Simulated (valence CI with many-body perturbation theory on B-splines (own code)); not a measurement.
# Hyperfine factors and g values of No71+

Computed by valence CI with perturbative core correlation (CI+MBPT): three valence electrons over a frozen Dirac-Fock core [Ar] 3d10, radial functions for each j: 11 s, 11 p, 10 d, 8 f, 5 g, 2 h, with the one-electron correlation potential Σ1, the two-electron term Σ2, the three-electron term Σ3, Breit, model QED; selected CI, second order for the rest, scaled by the run's own slope (own B-spline code, finite nucleus).

The last digits are not significant, and no measured levels were compared; by estimate large intervals hold to a few tenths of a per cent, small ones and those within an open d or f shell to about a per cent.

A/g_I is the dipole constant over the nuclear g factor μ/I (μ in nuclear magnetons, uniformly magnetised nucleus), B/Q the quadrupole constant per barn. Both hold the static response of the core; the bare values leave it out. Large factors of s and p1/2 electrons are usually good to 5 to 10 %; those of open d and f shells near neutrality can be off by tens of per cent, and small factors of p3/2, d and f electrons come from cancelling terms and can be off by a factor of two or in sign, in half-filled shells by more. B is blank for J = 1/2, where it vanishes, and for nearly pure S terms. Energies count from the lowest level.

Levels are named by their leading jj configuration (3d3/2^4 stands for four electrons in 3d with j = 3/2), which in mixed levels can hold well under half, so a name can repeat and another be missing. Letters in brackets count levels of one name in rising energy.

| Level | E (eV) | g | A/g_I (MHz) | A/g_I bare | B/Q (MHz/b) | B/Q bare |
| --- | --- | --- | --- | --- | --- | --- |
| (4s^2 4p1/2) J=1/2 | 0.0 | 0.649 | 4130000 | 4030000 |  |  |
| (4s 4p1/2^2) J=1/2 | 179.7 | 2.043 | 1.08e+07 | 1.05e+07 |  |  |
| (4s^2 4p3/2) J=3/2 | 559.9 | 1.322 | 215000 | 207000 | 483000 | 472000 |
| (4s 4p1/2 4p3/2) J=3/2 [a] | 716.4 | 1.619 | 2110000 | 2050000 | 396000 | 387000 |
| (4s 4p1/2 4p3/2) J=5/2 | 730.6 | 1.328 | 3090000 | 3020000 | 428000 | 418000 |
| (4s 4p1/2 4p3/2) J=3/2 [b] | 748.4 | 1.011 | 282000 | 273000 | 230000 | 225000 |
| (4s 4p1/2 4p3/2) J=1/2 | 751.2 | 1.297 | -4580000 | -4460000 |  |  |
| (4s^2 4d3/2) J=3/2 | 827.7 | 0.799 | 79800 | 81100 | 92800 | 92000 |
| (4p1/2^2 4p3/2) J=3/2 | 927.0 | 1.308 | 255000 | 246000 | 455000 | 445000 |
| (4s^2 4d5/2) J=5/2 | 933.6 | 1.192 | 62000 | 62200 | 88700 | 87200 |
| (4s 4p1/2 4d3/2) J=3/2 [a] | 970.6 | 0.513 | -858000 | -834000 | 89000 | 87900 |
| (4s 4p1/2 4d3/2) J=5/2 | 984.2 | 1.012 | 3020000 | 2950000 | 62200 | 62100 |
| (4s 4p1/2 4d3/2) J=1/2 | 1004.8 | 0.421 | -4770000 | -4650000 |  |  |
| (4s 4p1/2 4d3/2) J=3/2 [b] | 1009.0 | 1.240 | 2910000 | 2840000 | 60300 | 59400 |
| (4s 4p1/2 4d5/2) J=5/2 [a] | 1092.0 | 1.355 | 960000 | 938000 | 85500 | 84000 |
| (4s 4p1/2 4d5/2) J=7/2 | 1103.1 | 1.230 | 2140000 | 2080000 | 43600 | 43100 |
| (4s 4p1/2 4d5/2) J=5/2 [b] | 1112.3 | 1.032 | -7240 | -4160 | 89400 | 87700 |
| (4s 4p1/2 4d5/2) J=3/2 | 1114.7 | 1.117 | -2830000 | -2750000 | 45000 | 44300 |
| (4p1/2^2 4d3/2) J=3/2 | 1176.1 | 0.782 | 109000 | 107000 | 90300 | 89600 |
| (4s^2 4f5/2) J=5/2 | 1203.7 | 0.848 | 17500 | 20100 | 29700 | 26900 |
| (4s^2 4f7/2) J=7/2 | 1238.7 | 1.135 | 34200 | 35200 | 30900 | 26300 |
| (4s 4p3/2^2) J=5/2 | 1283.6 | 1.443 | 2320000 | 2260000 | 59600 | 58300 |
| (4p1/2^2 4d5/2) J=5/2 | 1295.4 | 1.188 | 5230 | 9380 | 74000 | 72800 |
| (4s 4p3/2^2) J=1/2 | 1310.3 | 1.957 | 1.08e+07 | 1.05e+07 |  |  |
| (4s 4p3/2^2) J=3/2 | 1314.8 | 1.189 | -1900000 | -1850000 | -49400 | -48400 |
| (4s 4p1/2 4f5/2) J=5/2 [a] | 1360.4 | 0.699 | -623000 | -605000 | 27200 | 24400 |
| (4s 4p1/2 4f5/2) J=7/2 | 1372.0 | 0.992 | 2100000 | 2050000 | -8240 | -10200 |
| (4s 4p1/2 4f5/2) J=5/2 [b] | 1379.4 | 1.061 | 1460000 | 1420000 | 50700 | 48000 |
| (4s 4p1/2 4f5/2) J=3/2 | 1380.2 | 0.649 | -2930000 | -2850000 | 2850 | 1590 |
| (4s 4p1/2 4f7/2) J=7/2 [a] | 1398.0 | 1.220 | 476000 | 466000 | 22900 | 18400 |
| (4s 4p1/2 4f7/2) J=9/2 | 1409.8 | 1.179 | 1660000 | 1620000 | -20200 | -23700 |
| (4s 4p1/2 4f7/2) J=7/2 [b] | 1413.7 | 1.052 | 57300 | 58500 | 58100 | 53300 |
| (4s 4p1/2 4f7/2) J=5/2 | 1416.1 | 1.064 | -2010000 | -1960000 | 2490 | -532 |
| (4p1/2 4p3/2^2) J=3/2 | 1479.7 | 1.446 | -525000 | -515000 | 15200 | 14800 |
| (4p1/2 4p3/2^2) J=5/2 | 1481.5 | 1.181 | 1050000 | 1030000 | 13100 | 12900 |
| (4p1/2 4p3/2^2) J=1/2 | 1494.6 | 0.655 | 4160000 | 4060000 |  |  |
| (4s 4p3/2 4d3/2) J=3/2 [a] | 1544.0 | 1.273 | 1120000 | 1090000 | -641 | -1390 |
| (4s 4p3/2 4d3/2) J=1/2 [a] | 1544.4 | 2.210 | 5020000 | 4890000 |  |  |
| (4s 4p3/2 4d3/2) J=5/2 [a] | 1545.0 | 1.221 | 1450000 | 1420000 | 199000 | 194000 |
| (4s 4p3/2 4d3/2) J=7/2 | 1551.2 | 1.211 | 1670000 | 1620000 | 549000 | 538000 |

Cost: the calculation behind this took 2 min (wall time) on one thread of Arm Neoverse V1. The host was shared with other jobs.
